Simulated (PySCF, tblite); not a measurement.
Isomers of C4H9ClO2Si2. Method: GFN2-xTB as coded in tblite; computed harmonic values from a numerical Hessian at the method's own geometry, unscaled. Errors from tens to a few hundred cm⁻¹ against measured bands are possible. Modes of hydrogen on silicon can be 10 to 20 % off. One conformer each.

Electronic energies: PBE0/pcSseg-1 single points on the GFN2-xTB geometries (PySCF, gas phase).

```csv
SMILES,"electronic energy, lowest = 0 (kJ/mol)"
C=C1[SiH2]O[Si@@]1(Cl)COC,175.0
CC(=O)[C@@H]1C[Si@H](Cl)O[SiH2]1,0.0
O=C(O)/C=C/[C@H](Cl)[SiH2][SiH3],391.8
```

Q: How do GFN2-xTB zero-point energies change the relative energies?

A: 
```csv
SMILES,ZPE (kJ/mol),of it from modes above 1550 cm⁻¹,electronic (kJ/mol),"with ZPE, lowest = 0 (kJ/mol)",lowest mode (cm⁻¹),rings
CC(=O)[C@@H]1C[Si@H](Cl)O[SiH2]1,321.8,159.8,0.0,0.0,40,1
C=C1[SiH2]O[Si@@]1(Cl)COC,321.0,161.9,175.0,174.2,36,1
O=C(O)/C=C/[C@H](Cl)[SiH2][SiH3],297.3,162.5,391.8,367.4,28,0
```

The zero-point energies span 24.5 kJ/mol, from `O=C(O)/C=C/[C@H](Cl)[SiH2][SiH3]` to `CC(=O)[C@@H]1C[Si@H](Cl)O[SiH2]1`. The order is unchanged.

Q: And how do the electronic energies of GFN2-xTB itself compare?

A: `CC(=O)[C@@H]1C[Si@H](Cl)O[SiH2]1` 0.0; `C=C1[SiH2]O[Si@@]1(Cl)COC` 238.2; `O=C(O)/C=C/[C@H](Cl)[SiH2][SiH3]` 441.6 kJ/mol, lowest = 0. Against the energies above, taken from the same isomer `CC(=O)[C@@H]1C[Si@H](Cl)O[SiH2]1`, the largest difference is 63.2 kJ/mol.

Q: What do entropy and thermal enthalpy add at 298.15 K and 1 bar (rigid rotor, harmonic oscillator, one conformer each)?

A: 
| SMILES | point group | symmetry number | S (J/(mol K)) | H − H(0) (kJ/mol) | ZPE + H − H(0) − TS (kJ/mol) |
| --- | --- | --- | --- | --- | --- |
| CC(=O)[C@@H]1C[Si@H](Cl)O[SiH2]1 | C1 | 1 | 451.3 | 32.93 | 220.1 |
| C=C1[SiH2]O[Si@@]1(Cl)COC | C1 | 1 | 474.3 | 35.43 | 215.0 |
| O=C(O)/C=C/[C@H](Cl)[SiH2][SiH3] | C1 | 1 | 498.8 | 37.15 | 185.8 |

Wall times with 18 atoms in the input: PBE0/pcSseg-1 NMR shielding in PySCF (3 runs), 52 to 76 s each. They ran on one thread of various Arm Neoverse and Intel Xeon processors. Each time covers all that its run computed. The hosts were shared with other jobs.
